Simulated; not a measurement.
C₁₂H₈BrI (relaxed from a model of dibenziodolium bromide, whose bonding it doesn't keep). Charge 0, multiplicity 1. Geometry PBE-D4/def2-SVP; atoms count from 1.

```xyz
22

Br    2.7050   -0.0031   -1.0869
C    -1.5342    2.6824   -1.8085
C    -0.9802    2.9210   -0.5419
C    -0.3865    1.8690    0.1681
C    -0.3309    0.5643   -0.3663
C    -0.9050    0.3472   -1.6380
C    -1.4996    1.3931   -2.3608
I    -0.8848   -1.5936   -2.4985
C     1.6538   -0.9080    0.2172
C     2.2411   -1.9483    0.9530
C     1.4815   -2.6241    1.9189
C     0.1471   -2.2563    2.1498
C    -0.4282   -1.2179    1.4049
C     0.3082   -0.5302    0.4183
H    -2.0025    3.5016   -2.3756
H    -1.0067    3.9311   -0.1057
H     0.0599    2.0483    1.1583
H    -1.9411    1.1987   -3.3489
H     3.2896   -2.2214    0.7673
H     1.9425   -3.4393    2.4975
H    -0.4507   -2.7837    2.9085
H    -1.4781   -0.9308    1.5693
```

In the def2 sets I takes a core potential; there is no spin–orbit coupling.

Question: Estimate the Mulliken populations from the PBE0/def2-TZVP orbitals of the program.

Answer: 
```csv
atom,charge (e)
Br1,-0.08
C2,-0.10
C3,-0.13
C4,-0.17
C5,0.05
C6,0.11
C7,-0.22
I8,-0.04
C9,0.09
C10,-0.20
C11,-0.10
C12,-0.13
C13,-0.16
C14,0.04
H15,0.13
H16,0.12
H17,0.13
H18,0.14
H19,0.14
H20,0.13
H21,0.12
H22,0.13
```
Mulliken values depend strongly on the basis.

Question: And the Mayer bond orders between heavy atoms (over 0.3)?

Answer: Br1–C9 1.07 (1.90 Å); C2–C3 1.40 (1.40 Å); C2–C7 1.39 (1.40 Å); C3–C4 1.44 (1.40 Å); C4–C5 1.37 (1.41 Å); C5–C6 1.32 (1.41 Å); C5–C14 0.81 (1.49 Å); C6–C7 1.40 (1.40 Å); C6–I8 1.03 (2.12 Å); C9–C10 1.39 (1.40 Å); C9–C14 1.30 (1.41 Å); C10–C11 1.40 (1.40 Å); C11–C12 1.40 (1.40 Å); C12–C13 1.44 (1.40 Å); C13–C14 1.38 (1.41 Å).
